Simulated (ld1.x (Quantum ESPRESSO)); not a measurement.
# Building the TM potential for Es (Z = 99) (Wu–Cohen, scalar-relativistic).

The input file (ld1.x (Quantum ESPRESSO) 7.5):

```
&input
   title='Es', zed=99., rel=1, dft='WC', iswitch=3,
   config='[Rn] 5f11 6d0 7s2 7p0',
   nld=4, rlderiv=3.60, eminld=-6.0, emaxld=5.0, deld=0.02
 /
 &inputp
   pseudotype=2, tm=.true., lloc=0,
   nlcc=.true.,
   file_pseudopw='Es.UPF', file_wfcaegen='ae.wfc', file_wfcncgen='nc.wfc', file_beta='beta', file_chi='chi'
 /
4
6P  2  1   6.00   0.00  2.60  2.60  0.0
6D  3  2   0.00   0.00  3.30  3.30  0.0
5F  4  3  11.00   0.00  1.10  1.10  0.0
6S  1  0   2.00   0.00  1.25  1.25  0.0
 &test
   configts(1)='5f11 6s2 6p6 6d0 7s2 7p0'
 /
```

Command:

```bash
ld1.x < Es.in > Es.out
```

The program printed (shortened: banner, matrices, multipoles, cross overlaps and the repeated all-electron block are left out):

```
Program LD1 v.7.5
     --------------------------- All-electron run ----------------------------

     Es
     scalar relativistic calculation

     atomic number is 99.00
     dft =WC   lsd =0 sic =0 latt =0  beta=0.20 tr2=1.0E-14
     Exchange-correlation= WC
                           (   1   4  11   4   0   0   0)
     mesh =1297 r(mesh) =  99.97100 a.u. xmin = -7.00 dx = 0.01250
     1 Ry =  13.60569312 eV, c = 137.03599908

     n l     nl                  e(Ry)          e(Ha)          e(eV)
     1 0     1S 1( 2.00)    -10243.1598     -5121.5799   -139365.2895
     2 0     2S 1( 2.00)     -1971.0057      -985.5029    -26816.8993
     2 1     2P 1( 6.00)     -1587.6991      -793.8496    -21601.7469
     3 0     3S 1( 2.00)      -508.9562      -254.4781     -6924.7014
     3 1     3P 1( 6.00)      -404.4824      -202.2412     -5503.2632
     4 0     4S 1( 2.00)      -134.9843       -67.4922     -1836.5551
     4 1     4P 1( 6.00)      -101.0141       -50.5070     -1374.3663
     3 2     3D 1(10.00)      -324.7396      -162.3698     -4418.3073
     5 0     5S 1( 2.00)       -30.8503       -15.4251      -419.7392
     5 1     5P 1( 6.00)       -20.0003       -10.0001      -272.1177
     4 2     4D 1(10.00)       -70.6470       -35.3235      -961.2014
     6 0     6S 1( 2.00)        -4.2781        -2.1391       -58.2070
     5 2     5D 1(10.00)        -9.6615        -4.8307      -131.4511
     4 3     4F 1(14.00)       -39.7368       -19.8684      -540.6473
     6 1     6P 1( 6.00)        -1.8053        -0.9027       -24.5629
     5 3     5F 1(11.00)        -0.3331        -0.1666        -4.5325
     6 2     6D 1( 0.00)        -0.0468        -0.0234        -0.6363
     7 0     7S 1( 2.00)        -0.2966        -0.1483        -4.0349
     7 1     7P 1( 0.00)        -0.0581        -0.0290        -0.7904

     final scf error:  6.6E-15 reached in  31 iterations

     Etot =  -67658.092183 Ry,  -33829.046091 Ha, -920535.239524 eV

     Ekin =   82655.065948 Ry,   41327.532974 Ha, 1124579.462350 eV
     Encl = -174143.719494 Ry,  -87071.859747 Ha,-2369346.006736 eV
     Eh   =   24907.688354 Ry,   12453.844177 Ha,  338886.364149 eV
     Exc  =   -1077.126990 Ry,    -538.563495 Ha,  -14655.059287 eV

     normalization and overlap integrals

     s(1S/1S) =  1.000000  <r> =   0.0122  <r2> =    0.0002  r(max) =   0.0070
     s(2S/2S) =  1.000000  <r> =   0.0510  <r2> =    0.0031  r(max) =   0.0431
     s(2P/2P) =  1.000000  <r> =   0.0487  <r2> =    0.0029  r(max) =   0.0375
     s(3S/3S) =  1.000000  <r> =   0.1320  <r2> =    0.0200  r(max) =   0.1215
     s(3P/3P) =  1.000000  <r> =   0.1382  <r2> =    0.0222  r(max) =   0.1262
     s(4S/4S) =  1.000000  <r> =   0.2838  <r2> =    0.0908  r(max) =   0.2705
     s(4P/4P) =  1.000000  <r> =   0.3093  <r2> =    0.1086  r(max) =   0.2952
     s(3D/3D) =  1.000000  <r> =   0.1262  <r2> =    0.0186  r(max) =   0.1046
     s(5S/5S) =  1.000000  <r> =   0.5771  <r2> =    0.3722  r(max) =   0.5515
     s(5P/5P) =  1.000000  <r> =   0.6548  <r2> =    0.4813  r(max) =   0.6172
     s(4D/4D) =  1.000000  <r> =   0.3197  <r2> =    0.1175  r(max) =   0.2952
     s(6S/6S) =  1.000000  <r> =   1.2752  <r2> =    1.8195  r(max) =   1.1675
     s(5D/5D) =  1.000000  <r> =   0.7578  <r2> =    0.6522  r(max) =   0.6907
     s(4F/4F) =  1.000000  <r> =   0.3101  <r2> =    0.1117  r(max) =   0.2541
     s(6P/6P) =  1.000000  <r> =   1.6352  <r2> =    3.0272  r(max) =   1.4260
     s(5F/5F) =  1.000000  <r> =   1.1623  <r2> =    1.7104  r(max) =   0.8436
     s(6D/6D) =  1.000000  <r> =   4.0201  <r2> =   21.1274  r(max) =   2.4106
     s(7S/7S) =  1.000000  <r> =   3.8576  <r2> =   16.9614  r(max) =   3.2136
     s(7P/7P) =  1.000000  <r> =   6.4003  <r2> =   47.9517  r(max) =   4.9154

     ------------------------ End of All-electron run ------------------------

     --------------------- Generating NC pseudopotential ---------------------

      Generating local pot.: lloc=0, matching radius rcloc =   1.2500

      Computing core charge for nlcc:

       r > 0.83 : true rho core
       r < 0.83 : rho core = a sin(br)/r    a=  53.06  b=   3.09

      Integrated core pseudo-charge :  21.90

      Wfc   6P  rcut= 2.598  Using Troullier-Martins method

      Wfc   6D  rcut= 3.336  Using Troullier-Martins method

      Wfc   5F  rcut= 1.111  Using Troullier-Martins method

     ------------------- End of pseudopotential generation -------------------

     Computing logarithmic derivative in   3.61883
     Computing logarithmic derivative in   3.61883
     Computing the partial wave expansion
       no projector for channel:   0
     R is outside the sphere for l=    1 j= 0.00
     R is outside the sphere for l=    2 j= 0.00
     R is outside the sphere for l=    3 j= 0.00

     ---------------------- Testing the pseudopotential ----------------------

     Es
     scalar relativistic calculation

     atomic number is 99.00   valence charge is 21.00
     dft =WC   lsd =0 sic =0 latt =0  beta=0.20 tr2=1.0E-14
     mesh =1297 r(mesh) =  99.97100 xmin = -7.00 dx = 0.01250

     n l     nl             e AE (Ry)        e PS (Ry)    De AE-PS (Ry)
     4 3     5F   1(11.00)       -0.33313       -0.33304       -0.00010
     1 0     6S   1( 2.00)       -4.27813       -4.27820        0.00007
     2 1     6P   1( 6.00)       -1.80534       -1.80534       -0.00000
     3 2     6D   1( 0.00)       -0.04676       -0.04676       -0.00000
     2 0     7S   1( 2.00)       -0.29656       -0.30053        0.00397
     3 1     7P   1( 0.00)       -0.05809       -0.05999        0.00190

     eps = 7.9E-15  iter = 13

     Etot =  -67658.092183 Ry,  -33829.046091 Ha, -920535.239524 eV
     Etotps =  -344.573250 Ry,    -172.286625 Ha,   -4688.157891 eV

     Ekin =     211.138397 Ry,     105.569198 Ha,    2872.684231 eV
     Encl =    -588.573122 Ry,    -294.286561 Ha,   -8007.945274 eV
     Ehrt =     271.979160 Ry,     135.989580 Ha,    3700.464990 eV
     Ecxc =     -93.510949 Ry,     -46.755475 Ha,   -1272.281279 eV
     (Ecc =     -54.136429 Ry,     -27.068215 Ha,    -736.563642 eV)
     Epseu=    -145.606735 Ry,     -72.803368 Ha,   -1981.080559 eV

     ---------------------- End of pseudopotential test ----------------------
```

ld1.x takes every shell without a wave as core, so the model core holds the 7s electrons as well and exchange and correlation see them twice. This cancels in the reference configuration, but the file is broken for other ones, and its errors say nothing about a proper core correction.

Generation and configuration tests took about 2.7 s on one core of a shared server CPU.
